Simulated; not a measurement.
Frontier orbitals of `FC(F)(F)C1=CC(C(F)(F)F)=[O+][In-]([F])([F])[O]1`.

The species carries charge 0 and has multiplicity 1. Correlated methods include outer-core shells of In, which these sets cover unevenly. In: def2 effective core potential. Geometry: relaxed with PBE0-D4/def2-TZVP. Basis def2-TZVPP.

| functional | HOMO (eV) | LUMO (eV) | gap (eV) |
| --- | --- | --- | --- |
| PBE | -7.76 | -4.48 | 3.28 |
| r2SCAN | -8.06 | -4.46 | 3.60 |
| B97M-V | -8.02 | -4.32 | 3.70 |
| PBE0 | -8.96 | -3.74 | 5.22 |
| B3LYP | -8.76 | -3.94 | 4.82 |
| r2SCAN0 | -9.18 | -3.73 | 5.45 |
| HSE06 (plane-wave form) | -8.56 | -4.11 | 4.45 |
| CAM-B3LYP | -10.26 | -2.69 | 7.57 |
| LC-ωPBE | -11.48 | -1.59 | 9.89 |
| ωB97M-V | -11.06 | -1.61 | 9.45 |

Against PBE, PBE0 changes HOMO and LUMO by −1.20 and +0.74 eV, ωB97M-V by −3.30 and +2.87 eV. A gap of 3.28 eV thus becomes 9.44 eV for the same molecule, so an orbital gap means little without its functional.

B3LYP here is the variant with VWN-RPA as its local correlation; programs differ in this. LC-ωPBE has ω = 0.4 bohr⁻¹.

Wall times of runs on this molecule (17 atoms): PBE0-D4/def2-TZVPP single point, 3.6 s; LC-wPBE/def2-TZVPP single point, 4 s; wB97M-V/def2-TZVPP single point, 8.5 s; PBE0-D4/def2-TZVP relaxation, 37 s. They ran on one NVIDIA H100 GPU, with 11 threads of AMD EPYC 7R13. The hosts were shared with other jobs. The program was a development build.
